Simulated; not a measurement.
Results of a calculation; reference values are marked as such.
Species: Dy II. Configuration: [Xe] 4f10 6s1.

Code: a radial shooting solver on a logarithmic mesh with Libxc functionals. Model: scalar-relativistic Kohn-Sham, PBE, spin-unpolarised, spherical densities, finite nucleus; Fermi nuclear charge, rms radius 5.2218 fm.

Energy parts (Ry):
total: -24311.8933
kinetic: 26224.3616
electron-nucleus: -59462.0195
Hartree: 9451.4391
exchange-correlation: -525.6745

Orbitals (lengths in bohr, moments of r in powers of bohr):
orbital  occ.  eigenvalue (Ry)   <1/r>      <r>
1s          2        -3943.726   74.55  0.02112
2s          2        -657.1421   17.33  0.08978
2p          6        -583.1876   16.09  0.07945
3s          2        -146.6388   6.376   0.2345
3p          6        -123.9289   5.976   0.2334
3d         10        -94.71289   5.668   0.2121
4s          2        -29.38014   2.688   0.5300
4p          6        -21.90368   2.465   0.5616
4d         10        -11.71829   2.173   0.6098
5s          2         -4.07213   1.017    1.301
5p          6         -2.33965  0.8451    1.543
4f         10         -0.70128   1.554   0.8749
6s          1         -0.65003  0.3374    3.717
5d          0         -0.50455  0.4690    2.799
6p          0         -0.39884  0.2573    4.829

The highest occupied level is 6s at -8.844 eV. The density falls to 0.001 e/bohr^3 at r = 4.43 bohr.

Time and hardware: the calculation behind this took 0.19 s of wall time on one thread (processor not recorded).
